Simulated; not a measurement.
These are the eigenvalues of the occupied orbitals of an atom or ion with whole-number occupations (hartree). Calculated with a radial shooting solver on a logarithmic mesh with Libxc functionals: Dirac Kohn-Sham, BLYP, spin-unpolarised, spherical densities, finite nucleus; Fermi nuclear charge, rms radius of each element as measured or else 0.836 A^(1/3) + 0.57 fm.

| orbital | eigenvalue |
|---|---|
| 1s1/2 | -7615.436 |
| 2s1/2 | -1606.463 |
| 2p1/2 | -1571.953 |
| 2p3/2 | -1106.953 |
| 3s1/2 | -468.0997 |
| 3p1/2 | -450.1372 |
| 3p3/2 | -336.9448 |
| 3d3/2 | -307.7996 |
| 3d5/2 | -289.1477 |
| 4s1/2 | -168.0985 |
| 4p1/2 | -159.0727 |
| 4p3/2 | -126.0376 |
| 4d3/2 | -111.7993 |
| 4d5/2 | -106.5752 |
| 4f5/2 | -88.10325 |
| 4f7/2 | -86.52502 |
| 5s1/2 | -76.00512 |
| 5p1/2 | -71.77000 |
| 5p3/2 | -60.89423 |
| 5d3/2 | -54.44055 |
| 5d5/2 | -52.73133 |

Which element is it, and in what charge state? The configuration may be excited.

Answer. Z = 115, moscovium, charge +39: Mc39+ in [Kr] 4d10 4f14 5s2 5p(1/2: 1, 3/2: 4) 5d(3/2: 4, 5/2: 5). The list shows which subshells hold electrons but not how many an open one holds; the 1s level, -7615.4 hartree, gives Z - s = 123.4 by -(Z - s)^2/2, which with screening and relativity narrows Z to a few neighbours, and the depths of the outer levels then fix element, charge and occupations together.

The run behind this needed 0.1 s on one thread (processor not recorded).
